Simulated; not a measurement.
Results of a calculation; reference values are marked as such.
Q: Level of theory: scalar-relativistic Kohn-Sham, LB94 model potential, spin-polarised, spherical densities, finite nucleus; open shells are filled with parallel spins first (spin-orbit coupling, left out, can overturn this in heavy ions); Fermi nuclear charge, rms radius of each element as measured or else 0.836 A^(1/3) + 0.57 fm (a radial shooting solver on a logarithmic mesh with Libxc functionals). Response by self-consistent Sternheimer equations with the Hartree and adiabatic LDA kernel, the relativistic mass of each level held fixed and spin-orbit coupling left out. For heavy and open-shell atoms this level of theory can miss by tens of per cent. Rank Ac, Si, Rh, Nd3+, Fe3+, Ge3+, Pu+, Ag3+ (NIST ground configurations) by static dipole polarisability, largest first.

A: Ac 145.1, Pu+ 48.58, Si 39.95, Rh 39.89, Nd3+ 6.845, Ge3+ 5.144, Ag3+ 4.065, Fe3+ 1.865 bohr^3.

Cost: 8 timed runs behind this took 0.47 to 2.5 s of wall time each (median 1.2 s), on one thread (processor not recorded).
